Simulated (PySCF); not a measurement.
CH₈AlAs, neutral, multiplicity 1. Atoms are numbered in the order given.

```xyz
11

Al     0.7820    -1.3830     0.0000
H      1.6027    -1.2326     1.3707
H      1.6027    -1.2326    -1.3707
C     -0.9307    -2.3644     0.0000
H     -0.7328    -3.4509     0.0000
H     -1.5443    -2.1572    -0.8923
H     -1.5443    -2.1572     0.8923
As    -0.0910     1.1177     0.0000
H     -0.9450     1.6396     1.1331
H     -0.9450     1.6396    -1.1331
H      0.9273     2.2332     0.0000
```

Coordinates come from a PBE0-D3(BJ)/def2-SVP optimisation.

All values below come from PBE/def2-TZVP in PySCF.

Symmetry labels are those of the subgroup Cs that the program uses (full group Cs).

Question: List the valence orbital energies around the gap with their symmetry. (An estimate is asked for; the answer gives what the named calculation found.)

Answer: 
```tsv
orbital	symmetry	energy (eV)
HOMO−7	A'	-10.20
HOMO−6	A"	-10.19
HOMO−5	A'	-9.85
HOMO−4	A"	-9.10
HOMO−3	A'	-9.07
HOMO−2	A'	-7.36
HOMO−1	A"	-6.40
HOMO	A'	-6.27
LUMO	A'	-1.12
LUMO+1	A"	-0.99
LUMO+2	A'	-0.92
LUMO+3	A'	0.22
```
